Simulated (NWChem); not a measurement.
```tsv
	SMILES	formula	geometry optimised at
A	C=NC	C2H5N	PBE0/def2-SVP
B	FC(Br)Br	CHBr2F	PBE0/def2-SVP
C	O=[Si]=O	SiO2	PBE0/def2-SVP
D	C[Si](Cl)(Cl)Cl	CH3Cl3Si	PBE0/def2-SVP
```

Q: Rank by dipole moment, lowest first, as NWChem gives it at CAM-B3LYP/def2-TZVPD.

A: C (0.00 D), B (1.16 D), A (1.56 D), D (2.03 D)
